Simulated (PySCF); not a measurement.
NMR data simulated for an unnamed compound:

1H NMR (500 MHz, computed): δ 4.08 (q, 8H), 1.37 (t, 12H).

13C{1H} NMR (computed): δ 74.8 (CH2), 23.1 (CH3).

[PySCF 2.14.0 with density-fitted response routines: PBE0-D3(BJ)/def2-SVP structure; σ from GIAO-B3LYP/pcSseg-1; one averaged value for each set of equivalent atoms; non-relativistic; no solvent model; single conformer]

δ = σ(ref) − σ, references computed at the same level: 1H (31.38 ppm) and 13C (179.24 ppm) vs TMS.

Which of these does the molecule contain: a CH3CH2 unit, a carboxylic acid, a heteroaromatic ring, a vinyl group CH=CH2?

Results:


- A CH3CH2 unit: yes (δC 23.1, 74.8; δH 1.37 (t), 4.08 (q)).
- A carboxylic acid: no.
- A heteroaromatic ring: no.
- A vinyl group CH=CH2: no.

The data belong to SMILES CC[O][Ti]([O]CC)([O]CC)[O]CC, C$_{8}$H$_{20}$O$_{4}$Ti; they needn't prove each group on their own.

Carbon signals by region: 1 at 50–100 ppm, 1 below 50 ppm.

Shifts are as computed. Against solution values, carbons near 30 ppm lie about +2 ppm off and those near 130 ppm about +6 ppm (rms about the fit 1.1 ppm; single classes can miss by 10 ppm). Of 1328 compounds with measured shifts, 309 miss one by over three times the rms of a fit or turn the order of signals round; such compounds aren't used in these exercises. Signals without a measured value on file couldn't be tested in this way. No couplings were computed; multiplicities are counted from neighbouring protons, with m where these are inequivalent, close in shift, in a saturated or five-membered ring or joined by F or P, and br s for small geminal =CH2 splittings.

The B3LYP/pcSseg-1 NMR shielding run behind this (33 atoms in its input) took 98 s of wall time on 2 threads of Intel Xeon Platinum 8488C, with a peak memory of 3 GiB. The host was shared with other jobs, which can slow a run.
